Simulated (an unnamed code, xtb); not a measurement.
**C3H7F2In: 4 structures ranked**

4 gas-phase structures of C3H7F2In, from a drawn sample of its isomers (lower ones may exist). Each was relaxed with GFN2-xTB; where two conformers were screened, the lower at r2SCAN-D4/def2-SVP is listed:

A. `C[C@H](F)[CH2][InH][F]`, a singlet
B. `CC[CH2][In]([F])[F]`, a singlet
C. `C[CH](C)[In]([F])[F]`, a singlet
D. `FCC[CH2][InH][F]`, a singlet

Problem. Which do you expect lowest at r2SCAN-D4/def2-SVP, and how would the others follow?

Solution. Calculated order at r2SCAN-D4/def2-SVP: B (0.0), C (4.1), A (21.3), D (22.9) kcal/mol.

Energies above the lowest of each column, in kcal/mol; the last columns are at PBE0-D4/def2-SVP geometries and were run for some of them only (a dash: not run or not comparable):

```
structure  GFN2-xTB  HF/STO-3G  r2SCAN-D4/def2-SVP  PBE0-D4/def2-SVP  CCSD(T)/def2-SVP + ΔMP2/def2-TZVPP
        B       0.6        4.5                 0.0               0.0                                 0.0
        C       0.0       14.7                 4.1               2.8                                 2.2
        A      28.8        2.2                21.3                 –                                   –
        D      29.7        0.0                22.9                 –                                   –
```

CCSD(T)/def2-SVP + ΔMP2/def2-TZVPP puts B lowest of those it was run on; GFN2-xTB picks C, HF/STO-3G picks D. Flexible structures stand in one conformer each, not always the lowest. Frequencies (GFN2-xTB) were run for B, C alone. Atoms past krypton carry core potentials in the def2 sets, without spin–orbit terms. ΔMP2 is the change of the MP2 energy from the smaller to the larger basis.

Over these structures GFN2-xTB departs from r2SCAN-D4/def2-SVP by 4.5 kcal/mol on average once a common shift is removed. The r2SCAN-D4/def2-SVP energy: about 3.3 s on a shared host (unnamed code, xtb 6.7.1).

Hardware for the timed runs behind this: 2 threads of Arm Neoverse V1. The machines were shared, and the unnamed code was a development build.
